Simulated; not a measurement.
Results of a calculation; reference values are marked as such.
Isoelectronic series with 54 electrons, all held in the configuration [Kr] 4d10 4f8, which need not be the ground one along the series. Code: a radial shooting solver on a logarithmic mesh with Libxc functionals. Model: non-relativistic Kohn-Sham, r2SCAN, spin-polarised, spherical densities, point nucleus; open shells are filled with parallel spins first (spin-orbit coupling, left out, can overturn this in heavy ions); meta-GGA in the generalised Kohn-Sham scheme. Total energies (hartree) and screening constants sigma, defined by e = -(Z - sigma)^2 / (2 n^2) hartree:

ion,E (hartree),4f down,4f up,4d down,4d up
Ra34+,-22501.6663,47.877,47.628,43.750,43.564
Th36+,-23676.1264,47.757,47.511,43.665,43.481
U38+,-24881.1398,47.647,47.402,43.585,43.403
Pu40+,-26116.7016,47.545,47.301,43.510,43.330
Cm42+,-27382.8074,47.449,47.207,43.440,43.262
Cf44+,-28679.4533,47.360,47.119,43.374,43.198
Fm46+,-30006.6360,47.277,47.037,43.313,43.138
No48+,-31364.3526,47.198,46.960,43.254,43.082
Rf50+,-32752.6002,47.125,46.887,43.200,43.028
Sg52+,-34171.3766,47.055,46.819,43.148,42.978
Hs54+,-35620.6796,46.990,46.754,43.099,42.930
Ds56+,-37100.5073,46.928,46.693,43.052,42.885
Cn58+,-38610.8578,46.869,46.635,43.008,42.842
Fl60+,-40151.7297,46.814,46.580,42.966,42.801
Lv62+,-41723.1215,46.761,46.528,42.926,42.762
Og64+,-43325.0319,46.711,46.478,42.888,42.725

Time and hardware: 16 timed runs behind this needed 0.1 to 0.13 s of wall time each (median 0.11 s), on one thread (processor not recorded).
